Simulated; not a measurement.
Geometry optimisation of C₂H₇AlO⁺, that is AlH2(OEt) with one electron fewer.

```yaml
crystal:
  periodic: [false, false, false]
  atoms:
    - {symbol: Al, position_ang: [1.096327, 1.788365, -1.024572]}
    - {symbol: H, position_ang: [2.622023, 1.565424, -1.438964]}
    - {symbol: H, position_ang: [0.201941, 2.989584, -1.577954]}
    - {symbol: O, position_ang: [0.396388, 0.706552, 0.067713]}
    - {symbol: C, position_ang: [-0.199134, -0.227719, 0.909835]}
    - {symbol: C, position_ang: [-0.802279, -1.391853, 0.128537]}
    - {symbol: H, position_ang: [0.554208, -0.619386, 1.634829]}
    - {symbol: H, position_ang: [-0.996844, 0.263089, 1.517605]}
    - {symbol: H, position_ang: [-1.271940, -2.124833, 0.816016]}
    - {symbol: H, position_ang: [-1.579528, -1.031031, -0.575789]}
    - {symbol: H, position_ang: [-0.021152, -1.918193, -0.457258]}
basis:
  gaussian: {orbitals: def2-SVP}
total_charge: 1
magnetization: {spin_polarized: true, initial_magnetization: 1}
hamiltonian: {xc: pbe, dispersion: d4}
scf: {omitted_lower_state_checks: [starts]}
output: {orbitals: {seedname: orbitals}}
relax: {f_tol: 0.02, max_steps: 100}
```

```sh
$ dft run in.yaml --threads 2 --pin off --events-out ev --progress --plain --max-ram 31744MiB --backend cpu
```

It prints (some lines left out):

```
Functional definition: PBE
mean field -10809.25883293 eV, -397.2329353313 hartree, gradient 1.7e-5 eV, S^2 0.753824; 0 other end points of the search recorded, 0 dependent functions left out
relax step   1: F+E_penalty+E_count = -10809.40058851 eV  Δ(F+E_penalty+E_count) = +0.000e0 eV  max|allowed force component| = 1.648e0 eV/Å  Δτ_max = 0.0000 Å  (34 SCF iters, accepted)
mean field -10809.35490687 eV, -397.2364659835 hartree, gradient 2.1e-5 eV, S^2 0.753543; 0 other end points of the search recorded, 0 dependent functions left out
relax step   2: F+E_penalty+E_count = -10809.49568618 eV  Δ(F+E_penalty+E_count) = -9.510e-2 eV  max|allowed force component| = 7.824e-1 eV/Å  Δτ_max = 0.0576 Å  (35 SCF iters, accepted)
mean field -10809.39433507 eV, -397.2379149433 hartree, gradient 1.3e-5 eV, S^2 0.753131; 0 other end points of the search recorded, 0 dependent functions left out
relax step   3: F+E_penalty+E_count = -10809.53478890 eV  Δ(F+E_penalty+E_count) = -3.910e-2 eV  max|allowed force component| = 2.958e-1 eV/Å  Δτ_max = 0.0778 Å  (34 SCF iters, accepted)
mean field -10809.40005024 eV, -397.2381249718 hartree, gradient 2.1e-5 eV, S^2 0.752968; 0 other end points of the search recorded, 0 dependent functions left out
relax step   4: F+E_penalty+E_count = -10809.54010153 eV  Δ(F+E_penalty+E_count) = -5.313e-3 eV  max|allowed force component| = 1.788e-1 eV/Å  Δτ_max = 0.0402 Å  (35 SCF iters, accepted)
mean field -10809.40134905 eV, -397.2381727020 hartree, gradient 1.1e-5 eV, S^2 0.752927; 0 other end points of the search recorded, 0 dependent functions left out
relax step   5: F+E_penalty+E_count = -10809.54178431 eV  Δ(F+E_penalty+E_count) = -1.683e-3 eV  max|allowed force component| = 8.832e-2 eV/Å  Δτ_max = 0.0164 Å  (36 SCF iters, accepted)
mean field -10809.40246253 eV, -397.2382136218 hartree, gradient 1.2e-5 eV, S^2 0.752929; 0 other end points of the search recorded, 0 dependent functions left out
relax step   6: F+E_penalty+E_count = -10809.54278154 eV  Δ(F+E_penalty+E_count) = -9.972e-4 eV  max|allowed force component| = 2.273e-2 eV/Å  Δτ_max = 0.0155 Å  (35 SCF iters, accepted)
mean field -10809.40247732 eV, -397.2382141653 hartree, gradient 2.2e-5 eV, S^2 0.752928; 0 other end points of the search recorded, 0 dependent functions left out
relax step   7: F+E_penalty+E_count = -10809.54284595 eV  Δ(F+E_penalty+E_count) = -6.441e-5 eV  max|allowed force component| = 1.513e-2 eV/Å  Δτ_max = 0.0038 Å  (27 SCF iters, accepted)
mean field -10809.40251286 eV, -397.2382154715 hartree, gradient 1.1e-5 eV, S^2 0.752927; 0 other end points of the search recorded, 0 dependent functions left out
relax step   8: F+E_penalty+E_count = -10809.54299811 eV  Δ(F+E_penalty+E_count) = -1.522e-4 eV  max|allowed force component| = 2.414e-2 eV/Å  Δτ_max = 0.0123 Å  (36 SCF iters, accepted)
mean field -10809.40028990 eV, -397.2381337792 hartree, gradient 1.1e-5 eV, S^2 0.752924; 0 other end points of the search recorded, 0 dependent functions left out
relax step   9: F+E_penalty+E_count = -10809.54065535 eV  Δ(F+E_penalty+E_count) = +2.343e-3 eV  max|allowed force component| = 1.910e-1 eV/Å  Δτ_max = 0.0196 Å  (35 SCF iters, rejected (line search))
mean field -10809.40260157 eV, -397.2382187316 hartree, gradient 1.2e-5 eV, S^2 0.752927; 0 other end points of the search recorded, 0 dependent functions left out
relax step  10: F+E_penalty+E_count = -10809.54313473 eV  Δ(F+E_penalty+E_count) = -1.366e-4 eV  max|allowed force component| = 1.442e-2 eV/Å  Δτ_max = 0.0094 Å  (34 SCF iters, accepted)
mean field -10809.40253070 eV, -397.2382161269 hartree, gradient 1.4e-5 eV, S^2 0.752927; 0 other end points of the search recorded, 0 dependent functions left out
relax step  11: F+E_penalty+E_count = -10809.54326867 eV  Δ(F+E_penalty+E_count) = -1.339e-4 eV  max|allowed force component| = 8.754e-3 eV/Å  Δτ_max = 0.0271 Å  (35 SCF iters, accepted)
mean field -10809.40253070 eV, -397.2382161269 hartree, gradient 1.6e-5 eV, S^2 0.752927; 0 other end points of the search recorded, 0 dependent functions left out
Total energy: -10809.54331454 eV, -397.2433898379 hartree
Atom 0 at     1.128334     1.837953    -1.066581 Å, force    -0.002506    -0.000893     0.002342 eV/Å
Atom 1 at     2.655707     1.479027    -1.345465 Å, force    -0.001489     0.000124    -0.000015 eV/Å
Atom 2 at     0.084164     2.948553    -1.531517 Å, force     0.001973    -0.002382     0.001181 eV/Å
Atom 3 at     0.412259     0.729845     0.085161 Å, force     0.001417     0.001652    -0.003254 eV/Å
Atom 4 at    -0.193087    -0.235457     0.834549 Å, force     0.001185    -0.001734     0.008754 eV/Å
Atom 5 at    -0.808028    -1.395184     0.105940 Å, force    -0.001414    -0.001292    -0.001164 eV/Å
Atom 6 at     0.550110    -0.550775     1.635318 Å, force    -0.002840     0.003111    -0.002772 eV/Å
Atom 7 at    -0.917091     0.290897     1.535367 Å, force     0.002130     0.000710    -0.001049 eV/Å
Atom 8 at    -1.262151    -2.098564     0.830349 Å, force     0.002740     0.004089    -0.003123 eV/Å
Atom 9 at    -1.601515    -1.057288    -0.595461 Å, force     0.001266    -0.002824     0.000044 eV/Å
Atom 10 at    -0.048692    -1.949007    -0.487662 Å, force    -0.002462    -0.000561    -0.000943 eV/Å
Dipole moment:     0.107695     0.187705     0.008017 e Å
Checks for a lower state left out: starts
```

Hardware: 2 threads of AMD EPYC 7R13 on a shared host. Wall time 21 s.
